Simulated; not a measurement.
Harmonic frequencies (cm⁻¹) at PBE0-D4/def2-TZVP from the program: 52, 101, 128, 150, 187, 253, 531, 555, 572, 632, 773, 791, 854, 1230, 1446, 1448, 1940, 3075, 3176, 3182, 3895.

Each molecule was computed in one conformer, which needn't be the lowest.

Which molecule is it?
A. `C[O][SnH2][Br]`
B. `O=C=[N][SnH3]`
C. `C#[C][Sn]([F])([F])[F]`
D. `[CH3][SnH]([OH])[Br]`

D.

Wall-clock times of runs on species here: PBE0-D4/def2-TZVP vibrational analysis (4 runs), 49 s to 2.5 min each. They ran on 4 threads of various Arm Neoverse and Intel Xeon processors. Shared hosts; development build.
